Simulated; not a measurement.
Results of a calculation; reference values are marked as such.
All-electron atom: Lr IV in [Xe] 4f14 5d10 5f14 6s1 6p6 6f1 (not the ground configuration). Code: a radial shooting solver on a logarithmic mesh with Libxc functionals. Model: Dirac Kohn-Sham, XLYP, spin-unpolarised, spherical densities, finite nucleus; open shells are shared between the two j in proportion to 2j + 1; Fermi nuclear charge, rms radius 5.95 fm (estimated from 0.836 A^(1/3) + 0.57 fm).

Normalised radial functions P(r) = r R(r) (large component), r in bohr:

r            5f7/2
0.0005736   0.0000
0.0009345   0.0000
0.001535    0.0000
0.0025      0.0000
0.004072    0.0000
0.006634    0.0001
0.01081     0.0003
0.01761     0.0019
0.02868     0.0101
0.04672     0.0458
0.07612     0.1645
0.124       0.4156
0.2036      0.5872
0.3317      0.1162
0.5404     -0.8186
0.8803     -1.0650
1.434      -0.5997
2.336      -0.1741
3.806      -0.0203
6.2        -0.0005
10.1       0.0000

5f7/2: eigenvalue -45.240 eV, 1 radial node at r = 0.353 bohr, <r> = 0.978 bohr, 90 % of the charge inside 1.54 bohr.

The run behind this needed 0.29 s of wall time on one thread (processor not recorded).
